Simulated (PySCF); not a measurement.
Symmetry of computed structures. Computed with PBE0/pcSseg-1 in PySCF (dipole) on a GFN2-xTB geometry, gas phase. The symmetry is that of the one conformer found, every atom within 0.08 Å of its image; none is proved a minimum here.

(1) What symmetry has `[CH3:1][S:2][c:3]1[cH:4][cH:5][c:6]([C:7](=[O:8])[Cl:9])[o:10]1` with C1–S2–C3–C4 180°, C5–C6–C7–O8 0°, H–C1–S2–C3 -61° (nearest H)?

(2) `[O:1]=[CH:2][NH:3][CH:4]=[O:5]` with O1–C2–N3–C4 0°, C2–N3–C4–O5 0°: symmetry, top, dipole?

(3) Point group, rotor type and polarity of `[CH3:1][CH2:2][P:3]([CH3:4])[C:5]([F:6])=[C:7]([F:8])[F:9]` with C1–C2–P3–C4 -176°, C2–P3–C5–F6 -4°?

(4) What symmetry has `[CH2:1]=[CH:2][N:3]([CH3:4])[N:5]([CH3:6])[CH:7]1[CH2:8][CH2:9]1` with C1–C2–N3–C4 -10°, C2–N3–N5–C6 -131°, N3–N5–C7–C8 -66°?

(5) Point group, rotor type and polarity of `[CH3:1][C:2]1=[CH:3][CH2:4][P:5]([CH2:6][C:7]([F:8])([F:9])[F:10])[CH2:11]1` with C4–P5–C6–C7 -178°, C2–C3–C4–P5 15°, C3–C4–P5–C6 79°, C4–P5–C11–C2 19°, C1–C2–C11–P5 167°?

(6) Point group, rotor type and polarity of `[CH3:1][CH2:2][C@@H:3]1[CH:4]=[N:5][N:6]([CH2:7][CH3:8])[CH2:9]1` with C1–C2–C3–C4 -70°, N5–N6–C7–C8 -150°, C2–C3–C4–N5 -113°, C4–N5–N6–C7 -152°, N5–N6–C9–C3 13°, C2–C3–C9–N6 108°?

Results:

(1) Cs; asymmetric top; symmetry number 1; 2 operations, which sort the 15 atoms into 14 sets; dipole 4.43 D, in the ab plane, which is the mirror; heavy atoms equivalent by symmetry: none.

(2) C2v; asymmetric top; symmetry number 2; 4 operations, which sort the 8 atoms into 5 sets; dipole 5.69 D, along b, the twofold axis; A, B, C = 11339, 4587, 3266 MHz; heavy atoms equivalent by symmetry: O1/O5, C2/C4.

(3) C1; asymmetric top; symmetry number 1; this conformer is chiral (no improper operation); dipole 2.00 D; A, B, C = 2002, 914.7, 748.3 MHz.

(4) C1; asymmetric top; symmetry number 1; this conformer is chiral (no improper operation); dipole 2.01 D; A, B, C = 2320, 1264, 1031 MHz.

(5) C1; asymmetric top; symmetry number 1; this conformer is chiral (no improper operation); dipole 3.31 D; A, B, C = 1683, 589.5, 523.4 MHz.

(6) C1; near-prolate asymmetric top; symmetry number 1; this conformer is chiral (no improper operation); dipole 2.07 D.

Run times: 6 timed runs behind this (PBE0/pcSseg-1 NMR shielding; inputs of 8 to 23 atoms) needed 4.7 s to 3.1 min of wall time each (median 54 s), on one thread of Arm Neoverse V2 (where recorded). Some hosts were shared with other jobs.
